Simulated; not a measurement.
Reactions of BFGeH6OSi (`[BH2][GeH2][O][SiH2]F`).

Computed with an electronic-structure code on PBE0-D4/def2-TZVP structures; ΔE is electronic, products minus reactants. CBS: MP2 limit from def2 TZ/QZ plus the TZ coupled-cluster correction, frozen cores. This one scheme is used for every species. For Ge outer-core shells are correlated without core-valence functions, which leaves a few kJ/mol of doubt a bond. Scalar relativity is left out up to krypton. One conformer a species, not always the lowest.

(1) Order these by ΔE at CCSD(T)/CBS, lowest first. (Estimate.)
A. `[BH2][GeH2][O][SiH2]F` + H–F → `F[SiH2]F` + `[BH2][GeH2][OH]`
B. `[BH2][GeH2][O][SiH2]F` + `Cl[SiH2][GeH3]` → `B[SiH2][GeH3]` + `F[SiH2][O][GeH2][Cl]`
C. `[BH2][GeH2][O][SiH2]F` + `CC(O)[SiH3]` → `BCC(O)[SiH3]` + `F[SiH2][O][GeH3]`
D. `[BH2][GeH2][O][SiH2]F` + `O[SiH2]O` → `O[SiH2]O[SiH2]F` + `[BH2][GeH2][OH]`
E. `[BH2][GeH2][O][SiH2]F` + `[SiH3]S` → `F[SiH2]S[SiH3]` + `[BH2][GeH2][OH]`
F. `[BH2][GeH2][O][SiH2]F` + `O=CCCl` → `F[SiH2][O][GeH2][Cl]` + `BCC=O`
G. `[BH2][GeH2][O][SiH2]F` + `O=C[SiH2]Cl` → `B[SiH2]C=O` + `F[SiH2][O][GeH2][Cl]`
H. `[BH2][GeH2][O][SiH2]F` + `CC(=O)Cl` → `[BH2][GeH2][Cl]` + `CC(=O)O[SiH2]F`

Largest T1 diagnostic: 0.016, for `B[SiH2]C=O`.

Results:

(1) F (-174.3 kJ/mol), H (-62.7 kJ/mol), A (-20.8 kJ/mol), C (-12.4 kJ/mol), D (+0.1 kJ/mol), B (+9.8 kJ/mol), G (+22.1 kJ/mol), E (+57.1 kJ/mol).

Wall times of runs on species here (2 to 14 atoms): PBE0-D4/def2-TZVP relaxation (21 runs), 0.76 s to 2 min each; PBE0-D4/def2-TZVP vibrational analysis (19 runs), 1.2 s to 8.5 min each. They ran on 2 to 4 threads of various Arm Neoverse and Intel Xeon processors (where recorded). Some hosts were shared with other jobs. The program was a development build.
